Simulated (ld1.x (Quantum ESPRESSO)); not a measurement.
Pseudopotential generation for Cu: TM semilocal, PBE, scalar-relativistic.

* Element: Cu
* Generator: ld1.x (Quantum ESPRESSO) 7.5
* Type: norm-conserving Troullier–Martins (semilocal form)
* Functional: PBE
* Relativity: scalar-relativistic
* Frozen core: [Ne]
* Valence charge: 19
* Reference configuration: 3s2 3p6 3d9 4s2 4p0
* Partial waves: 3s (bound): rc 0.68 bohr; 3p (bound): rc 0.95 bohr; 3d (bound): rc 1.25 bohr
* Local potential: the d channel
* Core correction: Bessel-smoothed model core inside 0.40 bohr

Occupied shells without a wave of their own: 4s. They enter only through the test configuration that unscreens the potential, and ld1.x also counts them in the model core charge.

All-electron outer shells of the reference configuration (PBE, scalar-relativistic, ld1.x):

| shell | level (eV) | outermost node (bohr) | outermost maximum (bohr) |
| --- | --- | --- | --- |
| 2s | -1068.26 | 0.07 | 0.20 |
| 2p | -922.70 | – | 0.16 |
| 3s | -120.00 | 0.29 | 0.61 |
| 3p | -77.31 | 0.26 | 0.62 |
| 3d | -9.52 | – | 0.60 |
| 4s | -5.81 | 0.88 | 2.16 |
| 4p | -1.17 | 0.96 | 3.14 |

Problem. Estimate the cutoffs (Ry, on a coarse ladder) from which the occupation-weighted sum of valence levels, in a spherical-Bessel basis at the reference potential, stays within 10 and 1 mRy of its value at 400 Ry.

Solution. 300 Ry and over 300 Ry.

Problem. Which valence shell sets the plane-wave cutoff?

Solution. 3s: its level needs 300 Ry to come within 1 mRy, against 230 Ry for 4s.

Problem. Tests: 3s2 3p6 3d10 4s1 4p0; 3s2 3p6 3d10 4s0 4p0; 3s2 3p6 3d9 4s0 4p0; 3s2 3p6 3d10 4s0 4p1; 3s2 3p6 3d7 4s0 4p0; 3s1 3p6 3d10 4s1 4p0; 3s2 3p6 3d9 4s1 4p0. Which has the largest error in its energy relative to the reference configuration, and how large is it?

Solution. 3s2 3p6 3d7 4s0 4p0, with -1602 meV (all-electron minus pseudo) on +126.24 eV.

ld1.x takes every shell without a wave as core, so the model core holds the 4s electrons as well and exchange and correlation see them twice. This cancels in the reference configuration, but the file is broken for other ones, and its errors say nothing about a proper core correction.

Time and hardware: the run behind this took 2.1 s of wall time on one thread (processor not recorded).
